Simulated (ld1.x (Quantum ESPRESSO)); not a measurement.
**Plane-wave convergence, RRKJ potential for carbon**

- Element: carbon
- Generator: ld1.x (Quantum ESPRESSO) 7.5
- Type: norm-conserving RRKJ (Kleinman–Bylander form)
- Functional: PBE
- Relativity: scalar-relativistic
- Frozen core: [He]
- Valence charge: 4
- Reference configuration: 2s2 2p1.75 (charge +0.25)
- Partial waves: 2s (bound): rc 1.20 bohr; 2p (bound): rc 2.50 bohr; 3d channel at 0.1 Ry: rc 2.25 bohr
- Local potential: all-electron potential smoothed inside 1.85 bohr (lloc = -2)
- Core correction: a·sin(br)/r model core, default radius (core density twice the valence density)

The pseudo-atom Hamiltonian at the reference potential is diagonalised in spherical Bessel functions j_l(qr) that vanish at 20 bohr, with q² up to the cutoff. All-electron valence levels (Ry): 2s -1.2097, 2p -0.5798.

Question: How do the lowest levels (Ry) of each channel move with the cutoff, and are there ghosts?

Answer:

| cutoff (Ry) | s #1 | p #1 | p #2 | d #1 | f #1 | f #2 | Σ f·Δε (mRy) |
| --- | --- | --- | --- | --- | --- | --- | --- |
| 8 | -1.1424 | -0.4200 | -0.0131 | 0.0302 | 0.0801 | 0.2083 | 414.3 |
| 12 | -1.1450 | -0.5344 | -0.0188 | 0.0302 | 0.0801 | 0.2083 | 209.0 |
| 15 | -1.1491 | -0.5700 | -0.0204 | 0.0302 | 0.0801 | 0.2083 | 138.5 |
| 21 | -1.1650 | -0.5795 | -0.0208 | 0.0302 | 0.0801 | 0.2083 | 90.1 |
| 25 | -1.1725 | -0.5797 | -0.0208 | 0.0302 | 0.0801 | 0.2083 | 74.6 |
| 35 | -1.1931 | -0.5798 | -0.0208 | 0.0302 | 0.0801 | 0.2083 | 33.2 |
| 45 | -1.2038 | -0.5798 | -0.0208 | 0.0302 | 0.0801 | 0.2083 | 12.0 |
| 50 | -1.2070 | -0.5798 | -0.0208 | 0.0302 | 0.0801 | 0.2083 | 5.4 |
| 60 | -1.2090 | -0.5798 | -0.0208 | 0.0302 | 0.0801 | 0.2083 | 1.5 |
| 70 | -1.2096 | -0.5798 | -0.0208 | 0.0302 | 0.0801 | 0.2083 | 0.3 |
| 90 | -1.2097 | -0.5798 | -0.0208 | 0.0302 | 0.0801 | 0.2083 | 0.1 |
| 400 | -1.2097 | -0.5798 | -0.0208 | 0.0302 | 0.0801 | 0.2083 | 0.0 |

Result: no extra level below or beside the all-electron valence levels (s, p, d, f tested); 10 mRy is reached at 50 Ry and 1 mRy at 70 Ry.

Its largest configuration-test error is +1602 meV.

Run time: the run behind this took 0.89 s of wall time on one thread (processor not recorded).
